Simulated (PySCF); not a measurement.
Geometry:
| atom | x (Å) | y (Å) | z (Å) |
| --- | --- | --- | --- |
| Al1 | -0.967 | -0.233 | 0.054 |
| C2 | -2.844 | -0.658 | 0.149 |
| O3 | -0.216 | 0.552 | -1.278 |
| Si4 | 1.375 | 0.966 | -1.476 |
| O5 | 2.214 | 0.486 | -0.120 |
| Si6 | 1.802 | -0.251 | 1.316 |
| O7 | 0.178 | -0.569 | 1.291 |
| H8 | -3.412 | 0.205 | 0.536 |
| H9 | -3.036 | -1.506 | 0.823 |
| H10 | -3.254 | -0.896 | -0.845 |
| H11 | 1.942 | 0.266 | -2.661 |
| H12 | 1.504 | 2.441 | -1.625 |
| H13 | 2.570 | -1.520 | 1.441 |
| H14 | 2.124 | 0.672 | 2.440 |

- NMR shieldings at B3LYP/pcSseg-1 (pcSseg-2 on Al)/GIAO
- geometry from PBE0-D3(BJ)/def2-SVP
- code: PySCF 2.14.0 with density-fitted response routines
- no solvent model, one averaged value for each set of equivalent atoms, no relativistic terms, one computed conformer

Scale: TMS for $^{13}$C and $^{1}$H and $^{29}$Si; $^{27}$Al against [Al(H2O)6]3+; H2O for $^{17}$O (reference shieldings calculated alike).

```json
{"atoms": "C2", "nucleus": "$^{13}$C", "count": "1", "δ (ppm)": "-19.2"}
{"atoms": "O3/O7", "nucleus": "$^{17}$O", "count": "2", "δ (ppm)": "114.1"}
{"atoms": "Si4/Si6", "nucleus": "$^{29}$Si", "count": "2", "δ (ppm)": "-38.8"}
{"atoms": "H11/H12/H13/H14", "nucleus": "$^{1}$H", "count": "4", "δ (ppm)": "?"}
{"atoms": "Al1", "nucleus": "$^{27}$Al", "count": "1", "δ (ppm)": "157.8"}
{"atoms": "O5", "nucleus": "$^{17}$O", "count": "1", "δ (ppm)": "101.2"}
{"atoms": "H8/H9/H10", "nucleus": "$^{1}$H", "count": "3", "δ (ppm)": "?"}
```

Q: Estimate the values marked ?.

A: 
- H11/H12/H13/H14: 5.10 ppm, hydrogen on a silicon bonded to 2 O
- H8/H9/H10: -0.22 ppm, hydrogen on a carbon bonded to Al

Shifts are as computed, not scaled to solution data. Of 1211 compounds with measured shifts, 218 miss one by over three times the rms of a fit or turn the order of signals round; such compounds aren't used in these exercises. Experimental scales use liquid or dissolved standards, which lie at an offset from isolated H2O (liquid H2O: subtract about 36 ppm).

Time and hardware: the B3LYP/pcSseg-1 Al:pcSseg-2 NMR shielding run behind this (14 atoms in its input) took 64 s on one thread of Intel Xeon at 2.5 GHz, with a peak memory of 1.1 GiB. The host was shared, so the time is rough.
